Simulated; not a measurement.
Steps of a relaxation of C4H6BCl (`C=C1B(Cl)C1C`) with RKS PBE0-D4/def2-TZVP.

```sh
$ dft run in.yaml --threads 4 --pin off --events-out ev --progress --plain --max-ram 10444MiB
```

```yaml
crystal:
  periodic: [false, false, false]
  atoms:
    - {symbol: C, position_ang: [-0.044877, -1.988742, 0.543180]}
    - {symbol: C, position_ang: [-0.584155, -0.773959, 0.340393]}
    - {symbol: B, position_ang: [-1.526015, 0.227848, -0.252421]}
    - {symbol: Cl, position_ang: [-3.024500, 0.630069, -1.031305]}
    - {symbol: C, position_ang: [-0.153245, 0.694936, 0.304612]}
    - {symbol: C, position_ang: [1.084937, 1.156273, -0.451873]}
    - {symbol: H, position_ang: [0.999299, -2.120626, 0.882827]}
    - {symbol: H, position_ang: [-0.630407, -2.908650, 0.369687]}
    - {symbol: H, position_ang: [-0.274584, 1.195132, 1.293760]}
    - {symbol: H, position_ang: [2.016764, 0.943747, 0.113978]}
    - {symbol: H, position_ang: [1.049918, 2.247774, -0.647705]}
    - {symbol: H, position_ang: [1.163765, 0.640998, -1.431134]}
basis:
  gaussian: {orbitals: def2-TZVP}
hamiltonian: {xc: pbe0, dispersion: d4}
relax: {f_tol: 0.005, max_steps: 150}
```

Positions (Å) and forces (eV/Å) along the path, 10 of 14 steps:

```xyz
12
step=1 energy=-17435.6841 eV
C    -0.045   -1.989    0.543   -0.237    0.453   -0.107
C    -0.584   -0.774    0.340    0.363   -0.500    0.042
B    -1.526    0.228   -0.252    0.180   -0.065    0.051
Cl   -3.025    0.630   -1.031    0.395   -0.111    0.198
C    -0.153    0.695    0.305   -0.152    0.000    0.239
C     1.085    1.156   -0.452    0.198    0.073   -0.194
H     0.999   -2.121    0.883   -0.594    0.101   -0.173
H    -0.630   -2.909    0.370    0.318    0.527    0.083
H    -0.275    1.195    1.294    0.078   -0.270   -0.476
H     2.017    0.944    0.114   -0.492    0.089   -0.254
H     1.050    2.248   -0.648   -0.004   -0.536    0.106
H     1.164    0.641   -1.431   -0.054    0.239    0.484
12
step=2 energy=-17435.7366 eV
C    -0.045   -1.973    0.538   -0.064    0.057    0.037
C    -0.576   -0.772    0.342    0.112   -0.017   -0.099
B    -1.511    0.225   -0.248    0.025   -0.004   -0.026
Cl   -2.999    0.624   -1.031    0.208   -0.055    0.106
C    -0.148    0.690    0.309   -0.160   -0.016    0.167
C     1.076    1.150   -0.454    0.064   -0.002   -0.059
H     0.977   -2.103    0.902   -0.153    0.017   -0.090
H    -0.619   -2.881    0.348    0.089    0.137    0.040
H    -0.260    1.178    1.292    0.032   -0.060   -0.164
H     1.998    0.937    0.103   -0.133    0.028   -0.080
H     1.039    2.230   -0.645   -0.004   -0.157    0.029
H     1.146    0.639   -1.422   -0.015    0.070    0.139
12
step=4 energy=-17435.7428 eV
C    -0.045   -1.968    0.534    0.030   -0.013    0.086
C    -0.571   -0.769    0.340    0.022    0.034   -0.044
B    -1.502    0.225   -0.247   -0.038    0.007   -0.014
Cl   -2.978    0.622   -1.036    0.015   -0.002    0.000
C    -0.148    0.690    0.316   -0.033   -0.018    0.023
C     1.070    1.147   -0.452   -0.008    0.000   -0.003
H     0.975   -2.100    0.891   -0.024   -0.008   -0.024
H    -0.622   -2.870    0.356   -0.002   -0.021   -0.025
H    -0.257    1.173    1.294    0.015    0.012    0.020
H     1.990    0.936    0.098    0.020   -0.005    0.009
H     1.031    2.222   -0.644    0.001    0.024   -0.006
H     1.134    0.637   -1.415    0.000   -0.011   -0.021
12
step=6 energy=-17435.7432 eV
C    -0.046   -1.969    0.539   -0.013    0.004    0.006
C    -0.571   -0.769    0.342    0.028   -0.002   -0.039
B    -1.502    0.226   -0.247   -0.010   -0.006    0.008
Cl   -2.973    0.622   -1.041    0.001    0.001   -0.006
C    -0.149    0.690    0.319   -0.020    0.003    0.035
C     1.069    1.148   -0.453    0.002   -0.001   -0.009
H     0.974   -2.102    0.893    0.003   -0.004    0.005
H    -0.620   -2.871    0.350   -0.001    0.002    0.003
H    -0.254    1.174    1.298    0.012    0.003   -0.003
H     1.991    0.936    0.095   -0.001    0.000   -0.001
H     1.029    2.223   -0.645   -0.001   -0.001    0.000
H     1.129    0.637   -1.417    0.000    0.001    0.001
12
step=7 energy=-17435.7435 eV
C    -0.045   -1.970    0.540   -0.039    0.003    0.011
C    -0.568   -0.769    0.341    0.018   -0.019   -0.034
B    -1.499    0.226   -0.248    0.008   -0.006    0.031
Cl   -2.965    0.623   -1.050   -0.017    0.004   -0.015
C    -0.148    0.690    0.325    0.006    0.017    0.007
C     1.065    1.149   -0.454    0.001    0.002   -0.007
H     0.971   -2.107    0.900    0.023    0.002    0.012
H    -0.621   -2.870    0.350    0.001    0.004   -0.005
H    -0.248    1.172    1.305    0.004   -0.007   -0.005
H     1.991    0.936    0.088   -0.006    0.001   -0.002
H     1.025    2.224   -0.644    0.000   -0.005    0.002
H     1.120    0.640   -1.419    0.000    0.004    0.006
12
step=8 energy=-17435.7440 eV
C    -0.047   -1.972    0.544   -0.013   -0.003    0.007
C    -0.565   -0.771    0.334    0.023    0.000   -0.013
B    -1.496    0.226   -0.250   -0.002    0.002    0.013
Cl   -2.960    0.623   -1.056   -0.011    0.005   -0.009
C    -0.147    0.690    0.327    0.000    0.000   -0.014
C     1.063    1.152   -0.456   -0.005    0.002    0.000
H     0.966   -2.109    0.914    0.010    0.003    0.008
H    -0.623   -2.872    0.351   -0.005   -0.006   -0.002
H    -0.240    1.165    1.310    0.001   -0.004    0.008
H     1.991    0.934    0.079    0.003   -0.002    0.002
H     1.023    2.229   -0.638   -0.001    0.004    0.001
H     1.111    0.650   -1.425   -0.001   -0.002   -0.001
12
step=9 energy=-17435.7443 eV
C    -0.050   -1.976    0.551    0.002    0.004    0.006
C    -0.559   -0.776    0.322    0.026    0.000   -0.001
B    -1.490    0.227   -0.255   -0.014    0.006    0.003
Cl   -2.950    0.626   -1.068    0.004    0.003    0.001
C    -0.144    0.687    0.331   -0.001   -0.015   -0.009
C     1.058    1.159   -0.460   -0.005    0.000    0.003
H     0.957   -2.114    0.940   -0.010    0.003   -0.003
H    -0.626   -2.876    0.356   -0.001   -0.003    0.001
H    -0.225    1.149    1.321   -0.004    0.000    0.001
H     1.992    0.932    0.062   -0.001    0.001   -0.002
H     1.017    2.238   -0.628    0.002   -0.003    0.000
H     1.096    0.669   -1.436    0.001    0.003    0.001
12
step=10 energy=-17435.6356 eV rejected
C    -0.075   -1.969    0.547    0.881   -0.277    0.250
C    -0.495   -0.744    0.317   -1.714   -1.375   -0.273
B    -1.491    0.212   -0.245    0.097   -0.004   -0.163
Cl   -2.947    0.612   -1.065    0.039   -0.024    0.072
C    -0.138    0.663    0.323    0.447    1.542    0.288
C     1.050    1.158   -0.455    0.384    0.218   -0.311
H     0.930   -2.098    0.938    0.135   -0.277    0.068
H    -0.639   -2.880    0.362   -0.152    0.267   -0.043
H    -0.218    1.137    1.309   -0.009   -0.012    0.032
H     1.989    0.936    0.061   -0.030   -0.019    0.013
H     1.012    2.238   -0.619   -0.062   -0.030    0.042
H     1.099    0.681   -1.438   -0.016   -0.009    0.026
12
step=11 energy=-17435.7444 eV
C    -0.051   -1.980    0.554    0.012   -0.002    0.015
C    -0.555   -0.779    0.315    0.002    0.004    0.003
B    -1.487    0.225   -0.257   -0.011    0.004   -0.005
Cl   -2.946    0.628   -1.072    0.008   -0.001    0.004
C    -0.141    0.684    0.330   -0.002    0.002   -0.015
C     1.057    1.163   -0.462    0.003    0.000    0.002
H     0.952   -2.118    0.950   -0.010    0.000   -0.006
H    -0.630   -2.879    0.363    0.001   -0.001   -0.005
H    -0.220    1.141    1.323    0.001   -0.004    0.004
H     1.993    0.933    0.053    0.002   -0.001    0.000
H     1.014    2.243   -0.621   -0.003    0.001    0.002
H     1.091    0.682   -1.443   -0.002   -0.002    0.000
12
step=14 energy=-17435.7444 eV
C    -0.051   -1.979    0.555    0.000    0.002   -0.003
C    -0.555   -0.779    0.315   -0.002   -0.002    0.001
B    -1.487    0.225   -0.257   -0.001   -0.002    0.001
Cl   -2.945    0.628   -1.072    0.001    0.000    0.000
C    -0.141    0.685    0.330    0.004   -0.003    0.003
C     1.057    1.163   -0.462    0.000    0.003   -0.003
H     0.952   -2.118    0.950   -0.001    0.001    0.001
H    -0.630   -2.878    0.363    0.000    0.001    0.000
H    -0.220    1.140    1.323   -0.001    0.001   -0.001
H     1.993    0.932    0.053   -0.002    0.000    0.000
H     1.014    2.243   -0.620    0.002   -0.002   -0.001
H     1.091    0.683   -1.443    0.000    0.001    0.001
```

Hardware: 4 threads of a server CPU on a shared host. Wall time 32 s, peak host memory 0.72 GiB.

Hardware used for the timed run behind this: 4 threads of Arm Neoverse V1. The machine was shared, and the program was a development build.
